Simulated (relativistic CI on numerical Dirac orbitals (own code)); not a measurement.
## Level scheme of Rf XXIII

Calculated at this level of theory: Dirac-Coulomb-Breit CI, orbitals from a KLI potential per configuration, model QED, unscaled Slater integrals (own radial code, finite nucleus).

Configuration list (outside the closed core [Xe] 4f14): 5d10 5f2 6s2, 5d10 5f3 6s, 5d10 5f2 6s 6p, 5d10 5f 6s2 6p, 5d10 5f2 6s 6d, 5d10 5f 6s 6p2, 5d10 5f 6s2 5g, 5d9 5f3 6s2, 5d10 5f3 6d, 5d10 5f 6s2 6d, 5d10 5f2 6s 6f, 5d10 6s2 6p 6d, 5d10 5f3 5g, 5d10 6s2 5g 6p, 5d10 5f2 6p 6d, 5d10 5f 6s2 7s, 5d10 5f2 5g 6p, 5d10 5f 6s2 6f, 5d10 5f 6s 6p 6f, 5d10 5f 6s 6d2, 5d9 5f2 6s2 6p, 5d10 6s2 6p2, 5d10 6s 6p3, 5d10 6s 6p2 6d, 5d10 6s2 6d2, 5d10 6s 6p 6d2, 5d10 6s 6d3, 5d10 6s2 5g2, 5d10 6s 5g2 6p, 5d10 6s 5g2 6d, 5d10 5f 6s 6p 6d, 5d10 5f 6p2 6d, 5d10 5f 6p 6d2, 5d10 6s 5g 6p 6d, 5d10 5f 6s 5g 6p, 5d10 5f 5g 6p2, 5d10 6s 5g 6p2, 5d10 5f 5g 6p 6d, 5d10 6s2 6f2, 5d10 6s 6p 6f2, 5d10 6s 6d 6f2, 5d10 6s2 6p 6f, 5d10 6s 6p2 6f, 5d10 6s 6p 6d 6f, 5d10 6s2 5g 6d, 5d10 6s 5g 6d2. Double excitations out of closed p, d and f shells are left out; levels of such configurations are missing from the list, as are those of other unlisted configurations, and high levels can miss mixing partners. Some configurations lack a partner that the ground configuration has and come out too high, among them 5d10 5f2 6s 6f, 5d9 5f2 6s2 6p.

The lowest level is 5d10 5f2 6s2 3H_4, with 82 % of that term; Hund's rules for 5d10 5f2 6s2 give 3H with J = 4, in agreement.

```csv
No.,Configuration,Term,J,E (cm⁻¹),%,Landé g
1,5d10 5f2 6s2,3H,4,0.0,82,0.837
2,5d10 5f2 6s2,3F,2,12851.7,76,0.754
3,5d10 5f2 6s2,3H,5,34353.4,100,1.031
4,5d10 5f2 6s2,1G,4,41465.7,45,1.068
5,5d10 5f2 6s2,3F,3,42080.7,100,1.081
6,5d10 5f2 6s2,3P,0,49270.6,81,
7,5d10 5f2 6s2,3H,6,57017.5,69,1.113
8,5d10 5f2 6s2,3P,2,62044.2,45,1.162
9,5d10 5f2 6s2,3P,1,71457.5,100,1.499
10,5f3(4I°) 6s,5I°,4,74961.4,76,0.651
11,5d10 5f2 6s2,3F,4,79304.4,58,1.138
12,5f3(4I°) 6s,5I°,5,84420.5,53,0.932
13,5d10 5f2 6s2,1I,6,84629.0,69,1.049
14,5f3(4F°) 6s,5F°,1,100779.3,56,0.295
15,5d10 5f2 6s2,3P,2,101386.1,52,1.244
16,5f3(4F°) 6s,5F°,2,104828.7,35,1.162
17,5f3(4I°) 6s,5I°,6,108044.1,81,1.070
18,5f3(4I°) 6s,5I°,5,114002.7,40,0.953
19,5f3(4G°) 6s,5G°,2,114366.8,65,0.522
20,5f3(4G°) 6s,5G°,3,119171.5,31,1.083
21,5f3(2G°) 6s,3G°,4,123844.5,32,0.979
22,5f3(4I°) 6s,5I°,7,124776.6,73,1.139
23,5f3(4S°) 6s,5S°,2,125576.8,38,1.436
24,5f3(4F°) 6s,5F°,3,127089.9,43,1.061
25,5f3(4I°) 6s,3I°,5,127699.7,41,1.068
26,5f3(4F°) 6s,5F°,4,135454.9,48,1.154
27,5f3(2K°) 6s,3K°,6,136254.3,50,0.949
28,5f3(4F°) 6s,5F°,1,137529.0,26,1.063
29,5f3(4I°) 6s,5I°,8,137615.7,52,1.176
30,5f3(4F°) 6s,3F°,2,138771.0,32,1.074
31,5f3(4G°) 6s,5G°,4,140097.7,62,1.108
32,5f3(2G°) 6s,3G°,3,141260.0,60,0.930
33,5d10 5f2 6s2,1S,0,142714.7,81,
34,5f3(2D°) 6s,3D°,3,146723.4,26,1.147
35,5f3(4D°) 6s,5D°,0,146863.8,63,
36,5f3(4G°) 6s,5G°,5,149129.8,31,1.215
37,5f3(2L°) 6s,3L°,7,149838.8,39,0.985
38,5f3(2H°) 6s,3H°,6,149895.8,39,1.169
39,5f3(4D°) 6s,5D°,2,150689.2,48,1.181
40,5f3(4D°) 6s,5D°,1,151740.5,48,1.325
41,5f3(2K°) 6s,1K°,7,155604.6,38,1.054
42,5f3(4G°) 6s,3G°,3,156814.5,50,1.032
43,5f3(2I°) 6s,3I°,5,158786.2,46,0.994
44,5f3(4I°) 6s,3I°,6,159497.9,47,0.987
45,5f3(2D°) 6s,3D°,1,160540.5,55,0.839
```

Energies count from the lowest computed level; ° marks odd parity. Percentages are summed over parent terms; the parents shown are those of the largest component, closed shells are left out there.

The mean weight of the leading LS term, summed over parents, in these 45 levels is 55 %, and that of the leading jj configuration (from the same eigenvectors) 84 %, so jj coupling describes them better and the LS labels are nominal.

At this charge transitions that keep the count of f electrons are usually good to a few per cent. Terms inside the open d or f shell come out 10 to 20 % too wide with unscaled integrals. Levels that differ in their count of f electrons can be misplaced by several ten thousand cm⁻¹, since the correlation energy of f electrons is missing or only estimated; rates across such gaps can be off by orders of magnitude.

LS names give the leading component of a level, which can be under half, so a name can repeat, a term be missing and a line seem to break the LS rules.

Time and hardware: the run behind this took 16 s on one thread of Arm Neoverse V2. The host was shared with other jobs, which can slow a run.
